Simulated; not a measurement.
Consider the ligand exchange at the Si–Br bond: `OC[SiH2]Br` + `O=CO` → `O=CO[SiH2]CO` + HBr.

Calculated with an electronic-structure code (gas phase, PBE0-D4/def2-TZVP geometries, no zero-point term in ΔE). CCSD(T)/CBS is the MP2 limit (def2-TZVPP, def2-QZVPP) plus CCSD(T) − MP2 in def2-TZVPP, frozen cores. This one scheme is used for every species. DFT in def2-TZVPP. B3LYP here is the variant with VWN-RPA as its local correlation; programs differ in this. For Br outer-core shells are correlated without core-valence functions, which leaves a few kJ/mol of doubt a bond. Scalar relativity is left out up to krypton. One conformer a species, not always the lowest.

`OC[SiH2]Br`:

Z-matrix (Å, degrees):
```
C
Si 1 1.884
O 1 1.415 2 112.3
H 1 1.100 2 110.0 3 -125.5
H 1 1.095 2 108.7 3 118.1
Br 2 2.234 1 105.9 3 53.9
H 2 1.484 1 112.3 3 171.7
H 2 1.481 1 112.3 3 -62.5
H 3 0.963 1 108.2 2 -54.6
```

`O=CO`:

Z-matrix (Å, degrees):
```
C
O 1 1.194
O 1 1.335 2 125.1
H 1 1.099 2 125.1 3 -180.0
H 3 0.969 1 107.3 2 0.0
```

`O=CO[SiH2]CO`:

```xyz
12

O     0.292    2.262   -0.342
C     1.217    1.718   -0.876
O     1.572    0.456   -0.670
Si    0.729   -0.473    0.483
C    -1.090   -0.618    0.037
O    -1.588   -1.708    0.800
H     1.880    2.206   -1.604
H     1.399   -1.788    0.393
H     0.929    0.135    1.818
H    -1.201   -0.787   -1.044
H    -1.595    0.325    0.276
H    -2.544   -1.728    0.727
```

HBr:

Z-matrix (Å, degrees):
```
Br
H 1 1.420
```

```csv
level,ΔE (kJ/mol),difference from CCSD(T)/CBS
PBE-D4,27.6,12.9
r2SCAN-D4,19.9,5.2
PBE0-D4,25.3,10.6
B3LYP-D4,13.1,-1.6
ωB97X-V,14.3,-0.4
ωB97M-V,15.3,0.6
B2PLYP,13.1,-1.6
PBE,29.0,14.3
r2SCAN,20.7,6.0
PBE0,26.5,11.8
B3LYP,14.8,0.1
HF/def2-TZVPP,6.9,-7.8
MP2/def2-TZVPP,14.5,-0.2
SCS-MP2/def2-TZVPP,10.0,-4.7
CCSD/def2-TZVPP,8.8,-5.9
CCSD(T)/def2-TZVPP,9.9,-4.8
HF/def2-QZVPP,5.2,-9.5
MP2/def2-QZVPP,16.7,2.0
SCS-MP2/def2-QZVPP,12.0,-2.7
HF/CBS(def2),5.0,-9.7
MP2/CBS(def2),19.3,4.6
CCSD/CBS(def2),13.6,-1.1
CCSD(T)/CBS,14.7,0
```

Largest T1 diagnostic among the species: 0.016.

CCSD(T)/CBS has its own doubt, a few kJ/mol and more with outer-core shells, so smaller differences from it don't rank the levels.

Wall times of runs on species here (2 to 12 atoms): PBE-D4/def2-TZVPP single point (4 runs), 0.55 to 2.8 s each on 2 to 4 threads; B3LYP-D4/def2-TZVPP single point (4 runs), 0.55 to 5.5 s each on 2 to 4 threads; B97M-V/def2-TZVPP single point (3 runs), 1.4 to 7 s each on 2 to 4 threads; PBE0-D4/def2-TZVP relaxation (4 runs), 2.5 to 38 s each on 2 to 4 threads; PBE0-D4/def2-TZVP vibrational analysis (3 runs), 3.5 to 97 s each on 2 to 4 threads; CCSD(T)/def2-QZVPP single point (2 runs), 6.5 s to 8 min each on 2 threads. They ran on various AMD EPYC and Arm Neoverse processors (where recorded). Some hosts were shared with other jobs. The program was a development build.
